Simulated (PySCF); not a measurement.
Isomers of C4H10Si. Method: PBE0-D3(BJ)/def2-SVP geometry optimisation, gas phase (PySCF 2.14.0). Energies are electronic, without zero-point or thermal terms, for one conformer each. No frequencies were run at this level. Point groups hold within 0.08 Å.

Question: Rank from lowest to highest electronic energy at this level (kcal/mol).
A. `[CH2:1]=[C:2]([CH3:3])[SiH2:4][CH3:5]` with C1–C2–Si4–C5 -123°
B. `[CH2:1]=[CH:2][CH2:3][CH2:4][SiH3:5]` with C1–C2–C3–C4 118°, C2–C3–C4–Si5 180°
C. `C=C[SiH](C)C` (SiHMe2(vinyl))
D. `[CH2:1]1[CH2:2][CH2:3][SiH2:4][CH2:5]1` with C5–C1–C2–C3 -50°, C1–C2–C3–Si4 37°, C2–C3–Si4–C5 -13°, C3–Si4–C5–C1 -13°

Answer: D (0.0), C (11.1), A (17.2), B (27.7).

As drawn, the highest has a C=C bond outside aromatic rings, which the lowest lacks.

```csv
SMILES,E (Eh),E rel (kcal/mol),dipole (D),point group,"A, B, C (MHz)"
C1CC[SiH2]C1,-447.43375,0.0,0.70,C2,"5469, 4116, 2649"
[H][Si](C)(C)C=C,-447.41610,11.1,0.55,–,"5221, 2585, 1971"
C=C(C)[SiH2]C,-447.40635,17.2,0.88,C1,"5813, 2527, 2058"
C=CCC[SiH3],-447.38963,27.7,0.56,C1,"15635, 1381, 1364"
```

Run times: 4 timed runs behind this (PBE0-D3(BJ)/def2-SVP geometry optimisation; inputs of 15 atoms) took 26 to 73 s of wall time each, on one thread of Arm Neoverse V2 (where recorded). Some hosts were shared, so the times are rough.
